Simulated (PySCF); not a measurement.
PySCF was given this input:
```python
from pyscf import gto, scf, dft

mol = gto.Mole()
mol.atom = '''
    O     1.20898907    0.39645612   -0.01576448
    C    -0.01583081    0.44845963    0.04479596
    H    -0.56289536    1.38005844    0.06432562
    C    -0.95390578   -0.70174668    0.00176719
    H    -0.36567958   -1.63009413   -0.00402286
    H    -1.63244351   -0.64870838    0.84194357
    H    -1.63595587   -0.53744516   -0.91336813
'''
mol.basis = 'cc-pvdz'
mol.verbose = 4
mol.build()

mf = dft.RKS(mol)
mf.xc = 'b3lyp'
mf.kernel()
g = mf.nuc_grad_method()
grad = g.kernel()
```

Question: What dipole moment does B3LYP/cc-pVDZ, gradient (PySCF) give?

Answer: 2.69 D

Question: Estimate the total energy that B3LYP/cc-pVDZ, gradient returns for this input.

Answer: -153.8326 Eh

Question: Estimate the HOMO energy that B3LYP/cc-pVDZ, gradient returns for this input.

Answer: -6.97 eV

Question: Predict the number of basis functions from B3LYP/cc-pVDZ, gradient.

Answer: 62
